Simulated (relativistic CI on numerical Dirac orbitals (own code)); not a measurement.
**What each ingredient does to the levels of Po56+**

Base calculation: Dirac-Coulomb-Breit CI, orbitals from a KLI potential per configuration, model QED, unscaled Slater integrals.

CI space (outside the closed core [Ne]): 3s2.3p6.3d10, 3s2.3p6.3d9.4s, 3s2.3p6.3d9.4p, 3s2.3p6.3d9.4d, 3s2.3p5.3d10.4s, 3s2.3p6.3d9.4f, 3s2.3p5.3d10.4p, 3s2.3p6.3d8.4s2, 3s2.3p5.3d10.4d, 3s2.3p6.3d8.4s.4p, 3s.3p6.3d10.4s, 3s2.3p6.3d9.5s, 3s2.3p5.3d10.4f, 3s2.3p6.3d8.4p2, 3s2.3p6.3d8.4s.4d, 3s2.3p6.3d9.5p. Levels of other configurations are missing.

The lowest level and the first level of each name with at least 55 % of one term (blank where a level has no safe partner in the second run):

```tsv
Level	Base (eV)	Shift (eV)
3s2.3p6.3d10 1S_0	0.00	0.00
3s2.3p6.3d9.4s 3D_3	2169.82	+1.81
3s2.3p6.3d9.4s 1D_2	2172.13	+1.81
3s2.3p6.3d9.4s 3D_1	2292.58	+1.81
3s2.3p6.3d9.4s 3D_2	2293.98	+1.81
3s2.3p6.3d9.4p 3F°_2	2414.40	+1.89
3s2.3p6.3d9.4p 3F°_4	2493.07	+1.89
3s2.3p6.3d9.4p 1P°_1	2496.74	+1.89
3s2.3p6.3d9.4p 3D°_3	2499.31	+1.89
3s2.3p6.3d9.4p 3P°_0	2612.10	+1.89
3s2.3p6.3d9.4d 1P_1	2712.95	+1.97
3s2.3p6.3d9.4d 3G_5	2714.95	+1.97
3s2.3p6.3d9.4d 3D_3	2719.92	+1.97
3s2.3p6.3d9.4d 3F_4	2722.19	+1.97
```

At this charge energies of transitions that change n are usually good to better than 1 %, and those within a shell (Δn = 0) to a few per cent.

Question: One thing was changed in a second run, which moved the levels as shown. Which?
A. configuration mixing switched off
B. QED terms removed
C. P86 correlation estimate
D. Breit term removed

Answer: C. P86 correlation estimate. A correlation estimate moves all levels of a configuration together before mixing; mixed levels move by a weighted share.

LS names give the leading component of a level, which can be under half, so a name can repeat, a term be missing and a line seem to break the LS rules.

Of two timed runs behind this, the shorter took 0.88 s of wall time and the longer 0.99 s, on one thread (processor not recorded).
